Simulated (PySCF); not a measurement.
Estimate the missing entries of this data sheet.

Compound: trimethyl phosphate, C3H9O4P.
Geometry (GFN2-xTB, Å), atoms numbered from 1 in this order:
```xyz
17
C3H9O4P angstrom
C      2.3191   -1.1228    0.0569
O      1.0087   -1.0376   -0.4796
P      0.0016    0.0039    0.1858
O      0.0610    0.1005    1.6471
O     -1.4054   -0.4358   -0.4216
C     -2.1290   -1.4502    0.2562
O      0.3163    1.3502   -0.6086
C     -0.2000    2.5605   -0.0785
H      2.9644   -0.3755   -0.4070
H      2.2956   -0.9617    1.1362
H      2.6894   -2.1232   -0.1664
H     -1.8053   -2.4349   -0.0842
H     -3.1821   -1.3029    0.0172
H     -1.9717   -1.3694    1.3333
H     -0.2014    2.5224    1.0123
H      0.4491    3.3637   -0.4264
H     -1.2173    2.7250   -0.4364
```

```tsv
property	level	value
point group of the GFN2-xTB geometry	GFN2-xTB	C3
rotational constants A, B, C of the GFN2-xTB geometry	GFN2-xTB	1.871, 1.869, 1.205 GHz
dipole moment	CAM-B3LYP/def2-SVPD	?
HOMO energy	CAM-B3LYP/def2-SVPD	?
LUMO energy	CAM-B3LYP/def2-SVPD	?
lowest singlet excitation	TDDFT CAM-B3LYP/def2-SVPD	?
lowest triplet excitation (Tamm–Dancoff)	TDA CAM-B3LYP/def2-SVPD	7.97 eV
static isotropic polarisability	CAM-B3LYP/def2-SVPD	?
electronic spatial extent ⟨r²⟩ about the centre of nuclear charge	CAM-B3LYP/def2-SVPD	1125 bohr²
```

The electronic properties come from PySCF, for the isolated species, density fitting.

What is the LUMO energy?

1.14 eV.

What is the static isotropic polarisability?

71.9 au.

What is the HOMO energy?

-10.08 eV.

What is the dipole moment?

0.65 D.

What is the lowest singlet excitation?

8.25 eV (150 nm, f = 0.081 summed over 2 states within 0.01 eV).

The rotational constants are those of an oblate symmetric top; the small spread among constants that symmetry makes equal is optimisation noise. Point group C3 permits a dipole; with 0.65 D the species has a pure rotational spectrum. The principal polarisabilities are 62.4, 76.6 and 76.6 au; their mean is the isotropic value.

For the TDDFT job (CAM-B3LYP/def2-SVPD), hardware: x86-64 server, one thread (shared host). Cost: 64 s wall.

One conformer stands for the species.
